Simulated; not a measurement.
Values are calculated unless marked as measured or tabulated.
I-, 54 electrons, occupied as [Kr] 4d10 5s2 5p(up 3, down 3). Code: a radial shooting solver on a logarithmic mesh with Libxc functionals. Model: scalar-relativistic Kohn-Sham, PBE, spin-polarised, spherical densities, finite nucleus; Fermi nuclear charge, rms radius 4.75 fm.

Radial electron density D(r) = 4 pi r^2 rho(r):

r (bohr),D(r) (e/bohr)
0.001467,3.769
0.001957,6.085
0.002631,9.777
0.003509,15.15
0.004718,22.99
0.006293,33.09
0.00846,45.43
0.01128,57.48
0.01517,66.53
0.02023,68.75
0.0272,64.28
0.03628,59.95
0.04878,65.69
0.06506,81.13
0.08748,88.96
0.1167,76.03
0.1569,63.11
0.2092,71.34
0.2813,70.12
0.3752,40.99
0.5044,24.20
0.6727,28.23
0.9045,21.86
1.206,10.20
1.622,5.418
2.163,3.986
2.908,2.232
3.879,0.8635
5.215,0.2285
6.956,0.04536
9.352,0.005755

D(r) has 4 maxima, at r = 0.0191, 0.0840, 0.244, 0.695 bohr, and minima at 0.0372, 0.159, 0.508 bohr, inside which lie 1.99, 11.17, 28.93 electrons.

The calculation behind this needed 0.3 s (wall time) on one thread (processor not recorded).
